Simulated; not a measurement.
Rg I, 111 electrons, occupied as [Rn] 5f14 6d10 7s1 (a chosen configuration; the ground configuration is not known). Method: scalar-relativistic Kohn-Sham, SOGGA, spin-unpolarised, spherical densities, finite nucleus; Fermi nuclear charge, rms radius 6.05 fm (estimated from 0.836 A^(1/3) + 0.57 fm); computed with a radial shooting solver on a logarithmic mesh with Libxc functionals.

Unscreened Slater integrals over Kohn-Sham orbitals (cm^-1).

integral,value
"F0(6d,6d)",107500
"F2(6d,6d)",55678
"F4(6d,6d)",36777
"F0(6d,7s)",87339
"G2(6d,7s)",31497
"F0(6d,6p)",126930
"F2(6d,6p)",59977
"G1(6d,6p)",65950
"G3(6d,6p)",41347
"F0(6d,5f)",137470
"F2(6d,5f)",38710
"F4(6d,5f)",18871
"G1(6d,5f)",12803
"G3(6d,5f)",11479
"G5(6d,5f)",9255.3
"F0(7s,7s)",77291
"F0(7s,6p)",95298
"G1(7s,6p)",10147
"F0(7s,5f)",99594
"G3(7s,5f)",3774.3
"F0(6p,6p)",164720
"F2(6p,6p)",90148
"F0(6p,5f)",193420
"F2(6p,5f)",78117
"G2(6p,5f)",37664
"G4(6p,5f)",30025
"F0(5f,5f)",271250
"F2(5f,5f)",138270
"F4(5f,5f)",92220
"F6(5f,5f)",68555

Run time: the calculation behind this took 0.26 s on one thread (processor not recorded).
